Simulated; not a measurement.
Np14+, configuration [Xe] 4f14 5d10 6s1. All-electron calculation, scalar-relativistic Kohn-Sham, LB94 model potential, spin-polarised, spherical densities, finite nucleus; open shells are filled with parallel spins first (spin-orbit coupling, left out, can overturn this in heavy ions); Fermi nuclear charge, rms radius 5.7436 fm. Program: a radial shooting solver on a logarithmic mesh with Libxc functionals.

Normalised radial functions P(r) = r R(r), r in bohr:

```
   r/bohr * 5p down, o 6s up (the largest magnitude, 1.35, reaches the edge; | marks zero, & curves that meet)
0.0005383                             *o
0.0007122                             *o
0.0009424                             * o
 0.001247                             * o
 0.001663                             * o
   0.0022                             *  o
 0.002911                             |* o
 0.003852                             |* o
 0.005097                             |* o
 0.006744                             | *o
 0.008923                             |  &
   0.0119                             |o   *
  0.01575                             o     *
  0.02083                           o |       *
  0.02757                         o   |       *
  0.03648                        o    |       *
  0.04826                          o  |   *
  0.06386                           * o
  0.08517                    *        |    o
   0.1127                 *           |      o
   0.1491                        *    | o
   0.1973                       o     |       *
    0.261                    o        |                *
   0.3454                            o|        *
    0.457                  *          |           o
   0.6095  *                          |          o
   0.8064   *                    o    |
    1.067        o      *             |
    1.412         o               *   |
    1.868                   o        *|
    2.472                           o *
     3.27                             &
```

5p down: eigenvalue -455.98 eV, 3 radial nodes at r = 0.0587, 0.168, 0.397 bohr, <r> = 0.723 bohr, 90 % of the charge inside 1.02 bohr. 6s up: eigenvalue -262.33 eV, 5 radial nodes at r = 0.0151, 0.0621, 0.159, 0.350, 0.745 bohr, <r> = 1.24 bohr, 90 % of the charge inside 1.71 bohr.

Run time: the run behind this took 0.55 s (wall time) on one thread (processor not recorded).
